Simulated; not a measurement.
Kinetic energies: the exact non-interacting value of the Kohn-Sham orbitals and orbital-free approximations, as 100 (|E| - |E exact|)/|E exact|, negative where the magnitude is too small. Species: Ac53+ [Kr]; Lu30+ [Kr] 4d5; Lr+ [Rn] 5f14 7s2; Mg+ [Ne] 3s1. All-electron calculation, non-relativistic Kohn-Sham, exchange-only PBE, spin-polarised, spherical densities, point nucleus. Program: a radial shooting solver on a logarithmic mesh with Libxc functionals. Every spin shell is full or empty, so the densities are truly spherical. Functionals are evaluated on that one density, not self-consistently.

| functional | Ac53+ | Lu30+ | Lr+ | Mg+ |
|---|---|---|---|---|
| exact (hartree) | 21611.3 | 13392.5 | 33556.1 | 199.294 |
| Thomas-Fermi | -5.01 | -5.03 | -4.24 | -7.94 |
| von Weizsacker | -61.98 | -61.46 | -67.50 | -33.60 |
| TF + vW | +33.02 | +33.51 | +28.26 | +58.46 |
| TF + vW/5 | +2.60 | +2.68 | +2.26 | +5.34 |
| LC94 | -0.07 | -0.02 | +0.04 | +0.06 |
| APBEK | -0.03 | +0.01 | +0.06 | +0.20 |
| revAPBEK | +0.12 | +0.17 | +0.18 | +0.62 |
| Pearson | -0.99 | -0.96 | -0.76 | -2.01 |
| PG1 | +13.47 | +13.74 | +11.26 | +27.97 |
| DePristo-Kress | -0.25 | -0.21 | -0.19 | -0.08 |
| Ernzerhof | -0.52 | -0.48 | -0.45 | +0.23 |

Time and hardware: 4 timed runs behind this took 0.17 to 0.49 s of wall time each, on one thread (processor not recorded).
